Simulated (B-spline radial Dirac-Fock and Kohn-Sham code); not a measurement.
X-ray lines that fill the K vacancy in Og

System: the Og atom, [Rn] 5f14 6d10 7s2 7p6 (predicted ground configuration).

The computed values come from a radial atomic solver: independent-particle radiative and Coulomb Auger rates from relativistic LDA hole-state orbitals, with Dirac-Fock energies.

```
 line  multipole  energy (eV)  width (meV)  share (%)
 K-L1         M1     174348.9         2150      0.908
  Kα2         E1     175396.6        76300       32.2
  Kα1         E1     189961.2       103000       43.6
 K-M1         M1     208024.3          690      0.291
  Kβ3         E1     208563.1        11600       4.88
  Kβ1         E1     212141.1        26100       11.0
Kβ5''         E2     213001.1          719      0.304
 Kβ5'         E2     213562.6          668      0.282
 K-N1         M1     216938.4          217     0.0914
Kβ2''         E1     217211.1         2970       1.25
 Kβ2'         E1     218255.3         7630       3.22
 K-N4         E2     218682.4          250      0.106
 K-N5         E2     218840.5          237     0.0998
 K-O1         M1     219663.0         68.9     0.0291
 K-O2         E1     219791.0          867      0.366
 K-O3         E1     220098.2         2270      0.960
 K-O4         E2     220287.4         71.9     0.0304
 K-O5         E2     220329.8         67.6     0.0285
 K-P2         E1     220543.9          219     0.0924
 K-P3         E1     220619.3          528      0.223
 K-Q2         E1     220711.1         34.6     0.0146
 K-Q3         E1     220722.0         65.9     0.0278
```

The listed lines hold 100.0 % of the radiative rate. The radiative width is 237 eV in the length form and 243 eV in the velocity form; the two differ because the transition energies are not eigenvalue differences of the potential that gave the orbitals. Kα2/Kα1 is 0.739 and Kβ/Kα is 0.308.
